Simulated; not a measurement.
Values are calculated unless marked as measured or tabulated.
Zr V, 36 electrons, occupied as [Ar] 3d10 4s1 4p6 4f1 (not the ground configuration). Code: a radial shooting solver on a logarithmic mesh with Libxc functionals. Model: scalar-relativistic Kohn-Sham, exchange-only B88, spin-polarised, spherical densities, finite nucleus; open shells are filled with parallel spins first (spin-orbit coupling, left out, can overturn this in heavy ions); Fermi nuclear charge, rms radius 4.2694 fm.

Local quantities along the radius. ELF = 1/(1 + alpha^2) is the electron localisation function; alpha = (tau - tau_W)/tau_unif compares the Pauli kinetic energy density with that of the uniform gas (summed over spins); r v_xc is r times the local exchange-correlation potential of spin up (hartree bohr); s = |grad rho|/(2 (3 pi^2)^(1/3) rho^(4/3)) is the reduced gradient; 4 pi r^2 rho is in e/bohr. tau is taken from the large components.

r (bohr)    ELF    alpha   r v_xc       s  4 pi r^2 rho
0.003389  0.999  0.02364  -0.1561  0.4951         5.960
0.004521  0.999  0.02639  -0.1881  0.4830         9.443
0.006029  0.999  0.03095  -0.2276  0.4819         14.52
0.007978  0.999  0.03835  -0.2734  0.4915         21.23
0.01064   0.997  0.05168  -0.3273  0.5139         29.79
0.01408   0.994  0.07607  -0.3838  0.5500         38.77
0.01878   0.984   0.1282  -0.4410  0.6047         46.60
0.02484   0.944   0.2447  -0.4884  0.6737         50.23
0.03314   0.776   0.5379  -0.5218  0.7373         48.45
0.04384   0.446    1.115  -0.5406  0.7037         43.83
0.05848   0.307    1.501  -0.5705  0.4771         42.94
0.07799   0.494    1.012  -0.6822  0.2947         50.77
0.1032    0.735   0.6007  -0.8151  0.3384         60.39
0.1376    0.748   0.5809  -0.8766  0.4938         58.22
0.1821    0.447    1.113  -0.8512  0.5888         44.14
0.2429    0.289    1.568  -0.8508  0.3273         37.12
0.3214    0.611   0.7983   -1.058  0.2229         43.80
0.4286    0.779   0.5320   -1.153  0.4170         42.58
0.5672    0.628   0.7690   -1.041  0.7103         25.68
0.7564    0.211    1.934  -0.8568  0.7846         11.50
1.009     0.437    1.136  -0.9259  0.4280         8.459
1.335     0.759   0.5627  -0.9492  0.6825         6.627
1.78      0.442    1.123  -0.7718   1.296         2.887
2.356     0.041    4.811  -0.6011   1.871        0.8405
3.142     0.018    7.425  -0.5565   1.582        0.3419
4.157     0.011    9.646  -0.4716   2.550        0.1540
5.545     0.002    22.39  -0.3396   6.121       0.03232
7.337     0.000    104.8  -0.2294   19.57      0.002410

On this mesh the ELF has minima near r = 0.058, 0.24, 0.76 bohr, which separate the shells, and maxima near 0.0015 (1.00), 0.12 (0.77), 0.43 (0.78), 1.3 (0.76).

Time and hardware: the calculation behind this took 0.26 s of wall time on one thread of Arm Neoverse N1. The host was shared with other jobs, which can slow a run.
